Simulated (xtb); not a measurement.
xtb input (GFN1-xTB):

```bash
xtb mol.xyz --gfn 1 --sp --chrg 0 --uhf 2
```
mol.xyz:
```
3

F     -1.11635281    -0.58424810     0.02514002
S      0.00367170     0.66425688    -0.02689781
F      1.10982535    -0.59665303     0.02267831
```

Output:

```
-----------------------------------------------------------
     |                   =====================                   |
     |                           x T B                           |
     |                   =====================                   |
     |                         S. Grimme                         |
     |          Mulliken Center for Theoretical Chemistry        |
     |                    University of Bonn                     |
      -----------------------------------------------------------

   xtb is free software: you can redistribute it and/or modify it under
   the terms of the GNU Lesser General Public License as published by
   the Free Software Foundation, either version 3 of the License, or
   (at your option) any later version.

   xtb is distributed in the hope that it will be useful,
   but WITHOUT ANY WARRANTY; without even the implied warranty of
   MERCHANTABILITY or FITNESS FOR A PARTICULAR PURPOSE.  See the
   GNU Lesser General Public License for more details.

   Cite this work as:
   * C. Bannwarth, E. Caldeweyher, S. Ehlert, A. Hansen, P. Pracht,
     J. Seibert, S. Spicher, S. Grimme, WIREs Comput. Mol. Sci., 2020, 11,
     e01493. DOI: 10.1002/wcms.1493

   for GFN2-xTB:
   * C. Bannwarth, S. Ehlert and S. Grimme., J. Chem. Theory Comput., 2019,
     15, 1652-1671. DOI: 10.1021/acs.jctc.8b01176
   for GFN1-xTB:
   * S. Grimme, C. Bannwarth, P. Shushkov, J. Chem. Theory Comput., 2017,
     13, 1989-2009. DOI: 10.1021/acs.jctc.7b00118
   for GFN0-xTB:
   * P. Pracht, E. Caldeweyher, S. Ehlert, S. Grimme, ChemRxiv, 2019, preprint.
     DOI: 10.26434/chemrxiv.8326202.v1
   for GFN-FF:
   * S. Spicher and S. Grimme, Angew. Chem. Int. Ed., 2020, 59, 15665-15673.
     DOI: 10.1002/anie.202004239

   for ALPB and GBSA implicit solvation:
   * S. Ehlert, M. Stahn, S. Spicher, S. Grimme, J. Chem. Theory Comput.,
     2021, 17, 4250-4261. DOI: 10.1021/acs.jctc.1c00471

   for ddCOSMO and CPCM-X implicit solvation:
   * M. Stahn, S. Ehlert, S. Grimme, J. Phys. Chem. A,
     2023, XX, XXXX-XXXX. DOI: 10.1021/acs.jpca.3c04382

   for DFT-D4:
   * E. Caldeweyher, C. Bannwarth and S. Grimme, J. Chem. Phys., 2017,
     147, 034112. DOI: 10.1063/1.4993215
   * E. Caldeweyher, S. Ehlert, A. Hansen, H. Neugebauer, S. Spicher,
     C. Bannwarth and S. Grimme, J. Chem. Phys., 2019, 150, 154122.
     DOI: 10.1063/1.5090222
   * E. Caldeweyher, J.-M. Mewes, S. Ehlert and S. Grimme, Phys. Chem. Chem. Phys.
     2020, 22, 8499-8512. DOI: 10.1039/D0CP00502A

   for sTDA-xTB:
   * S. Grimme and C. Bannwarth, J. Chem. Phys., 2016, 145, 054103.
     DOI: 10.1063/1.4959605

   in the mass-spec context:
   * V. Asgeirsson, C. Bauer and S. Grimme, Chem. Sci., 2017, 8, 4879.
     DOI: 10.1039/c7sc00601b
   * J. Koopman and S. Grimme, ACS Omega 2019, 4, 12, 15120-15133.
     DOI: 10.1021/acsomega.9b02011

   for metadynamics refer to:
   * S. Grimme, J. Chem. Theory Comput., 2019, 155, 2847-2862
     DOI: 10.1021/acs.jctc.9b00143

   for SPH calculations refer to:
   * S. Spicher and S. Grimme, J. Chem. Theory Comput., 2021, 17, 1701-1714
     DOI: 10.1021/acs.jctc.0c01306

   for ONIOM refer to:
   * C. Plett, A. Katbashev, S. Ehlert, S. Grimme, M. Bursch,
     Phys. Chem. Chem. Phys., 2023, 25, 17860-17868. DOI: 10.1039/D3CP02178E

   for DIPRO refer to:
   * J. Kohn, N. Gildemeister, S. Grimme, D. Fazzi, A. Hansen,
     J. Chem. Phys., 2023, just accepted.

   for PTB refer to:
   * S. Grimme, M. Mueller, A. Hansen, J. Chem. Phys., 2023, 158, 124111.
     DOI: 10.1063/5.0137838

   with help from (in alphabetical order)
   P. Atkinson, C. Bannwarth, F. Bohle, G. Brandenburg, E. Caldeweyher
   M. Checinski, S. Dohm, S. Ehlert, S. Ehrlich, I. Gerasimov, C. Hölzer
   A. Katbashev, J. Kohn, J. Koopman, C. Lavigne, S. Lehtola, F. März, M. Müller,
   F. Musil, H. Neugebauer, J. Pisarek, C. Plett, P. Pracht, F. Pultar,
   J. Seibert, P. Shushkov, S. Spicher, M. Stahn, M. Steiner, T. Strunk,
   J. Stückrath, T. Rose, and J. Unsleber

   ID    Z sym.   atoms
    1    9 F      1, 3
    2   16 S      2

           -------------------------------------------------
          |                Calculation Setup                |
           -------------------------------------------------

           -------------------------------------------------
          |                 G F N 1 - x T B                 |
           -------------------------------------------------

        Reference                      10.1021/acs.jctc.7b00118
      * Hamiltonian:
        H0-scaling (s, p, d)           1.850000    2.250000    2.000000
        zeta-weighting                 0.000000
      * Dispersion:
        s8                             2.400000
        a1                             0.630000
        a2                             5.000000
        s9                             0.000000
      * Repulsion:
        kExp                           1.500000
        rExp                           1.000000
      * Coulomb:
        alpha                          2.000000
        third order                    atomic
        anisotropic                    false
      * Halogen bond correction:
        rad-scale                      1.300000
        damping                        0.440000

          ...................................................
          :                      SETUP                      :
          :.................................................:
          :  # basis functions                  18          :
          :  # atomic orbitals                  17          :
          :  # shells                            7          :
          :  # electrons                        20          :
          :  # halogen bonds                     0          :
          :  max. iterations                   250          :
          :  Hamiltonian                  GFN1-xTB          :
          :  restarted?                      false          :
          :  GBSA solvation                  false          :
          :  PC potential                    false          :
          :  electronic temp.          300.0000000     K    :
          :  accuracy                    1.0000000          :
          :  -> integral cutoff          0.2500000E+02      :
          :  -> integral neglect         0.1000000E-07      :
          :  -> SCF convergence          0.1000000E-05 Eh   :
          :  -> wf. convergence          0.2000000E-04 e    :
          :  Broyden damping             0.4000000          :
          :  net charge                          0          :
          :  unpaired electrons                  2          :
          ...................................................

 iter      E             dE          RMSdq      gap      omega  full diag
   1    -13.7943915 -0.137944E+02  0.480E+00    1.77       0.0  T
   2    -13.7917408  0.265066E-02  0.187E+00    1.79       1.0  T
   3    -13.7752640  0.164769E-01  0.300E+00    1.76       1.0  T
   4    -13.8001854 -0.249214E-01  0.182E-01    1.78       1.0  T
   5    -13.8003542 -0.168782E-03  0.655E-03    1.78       8.8  T
   6    -13.8003534  0.757080E-06  0.123E-02    1.78       4.7  T
   7    -13.8003542 -0.760063E-06  0.964E-05    1.78     599.2  T
   8    -13.8003542 -0.481091E-10  0.360E-07    1.78  100000.0  T

   *** convergence criteria satisfied after 8 iterations ***

         #    Occupation            Energy/Eh            Energy/eV
      -------------------------------------------------------------
         1        2.0000           -0.9923842             -27.0041
       ...           ...                  ...                  ...
         5        2.0000           -0.6267400             -17.0545
         6        2.0000           -0.6119378             -16.6517
         7        2.0000           -0.5804717             -15.7954
         8        2.0000           -0.5760614             -15.6754
         9        2.0000           -0.5604728             -15.2512
        10        1.0000           -0.4788591             -13.0304
        11        1.0000           -0.3835351             -10.4365 (HOMO)
        12                         -0.3180272              -8.6540 (LUMO)
        13                         -0.1324330              -3.6037
        14                         -0.1251879              -3.4065
        15                         -0.1120782              -3.0498
        16                         -0.0158287              -0.4307
        17                          0.1269957               3.4557
      -------------------------------------------------------------
                  HL-Gap            0.0655079 Eh            1.7826 eV
             Fermi-level           -0.4352236 Eh          -11.8430 eV

 transition dipole moment (au) for excitation:          10          11
     X       Y       Z
   0.0000   0.0000   0.0000  total (au/Debye):    0.000   0.000
 dE (eV)             :    2.594
 oscillator strength :  0.59536E-18

 SCC (total)                   0 d,  0 h,  0 min,  0.007 sec
 SCC setup                      ...        0 min,  0.000 sec (  2.721%)
 Dispersion                     ...        0 min,  0.000 sec (  1.174%)
 classical contributions        ...        0 min,  0.000 sec (  0.542%)
 integral evaluation            ...        0 min,  0.001 sec ( 18.279%)
 iterations                     ...        0 min,  0.002 sec ( 31.478%)
 molecular gradient             ...        0 min,  0.001 sec ( 18.240%)
 printout                       ...        0 min,  0.002 sec ( 27.074%)

         :::::::::::::::::::::::::::::::::::::::::::::::::::::
         ::                     SUMMARY                     ::
         :::::::::::::::::::::::::::::::::::::::::::::::::::::
         :: total energy             -13.797055324592 Eh    ::
         :: gradient norm              0.012433905974 Eh/a0 ::
         :: HOMO-LUMO gap              1.782560885572 eV    ::
         ::.................................................::
         :: SCC energy               -13.800354208784 Eh    ::
         :: -> electrostatic           0.018920028554 Eh    ::
         :: repulsion energy           0.003668291041 Eh    ::
         :: dispersion energy         -0.000369406850 Eh    ::
         :: halogen bond corr.         0.000000000000 Eh    ::
         :: add. restraining           0.000000000000 Eh    ::
         :: total charge              -0.000000000000 e     ::
         :::::::::::::::::::::::::::::::::::::::::::::::::::::

           -------------------------------------------------
          |                Property Printout                |
           -------------------------------------------------

    * Orbital Energies and Occupations

         #    Occupation            Energy/Eh            Energy/eV
      -------------------------------------------------------------
         1        2.0000           -0.9923842             -27.0041
         2        2.0000           -0.8746317             -23.7999
         3        2.0000           -0.8598626             -23.3981
         4        2.0000           -0.6298282             -17.1385
         5        2.0000           -0.6267400             -17.0545
         6        2.0000           -0.6119378             -16.6517
         7        2.0000           -0.5804717             -15.7954
         8        2.0000           -0.5760614             -15.6754
         9        2.0000           -0.5604728             -15.2512
        10        1.0000           -0.4788591             -13.0304
        11        1.0000           -0.3835351             -10.4365 (HOMO)
        12                         -0.3180272              -8.6540 (LUMO)
        13                         -0.1324330              -3.6037
        14                         -0.1251879              -3.4065
        15                         -0.1120782              -3.0498
        16                         -0.0158287              -0.4307
Note: The following floating-point exceptions are signalling: IEEE_DENORMAL
normal termination of xtb
        17                          0.1269957               3.4557
      -------------------------------------------------------------
                  HL-Gap            0.0655079 Eh            1.7826 eV
             Fermi-level           -0.4352236 Eh          -11.8430 eV

  Mulliken/CM5 charges         n(s)   n(p)   n(d)
     1F    -0.15991 -0.16574   1.878  5.281  0.000
     2S     0.31983  0.33148   1.963  3.337  0.380
     3F    -0.15991 -0.16574   1.878  5.281  0.000

Wiberg/Mayer (AO) data.
largest (>0.10) Wiberg bond orders for each atom

 ---------------------------------------------------------------------------
     #   Z sym  total        # sym  WBO       # sym  WBO       # sym  WBO
 ---------------------------------------------------------------------------
     1   9 F    1.251 --     2 S    1.147     3 F    0.105
     2  16 S    2.293 --     3 F    1.147     1 F    1.147
     3   9 F    1.251 --     2 S    1.147     1 F    0.105
 ---------------------------------------------------------------------------

Topologies differ in total number of bonds
Writing topology from bond orders to xtbtopo.mol

 dipole moment from electron density (au)
     X       Y       Z
   0.0036   0.6452  -0.0261  total (Debye):    1.641

           -------------------------------------------------
          | TOTAL ENERGY              -13.797055324592 Eh   |
          | GRADIENT NORM               0.012433905974 Eh/α |
          | HOMO-LUMO GAP               1.782560885572 eV   |
           -------------------------------------------------

------------------------------------------------------------------------
------------------------------------------------------------------------
 total:
 SCF:
```
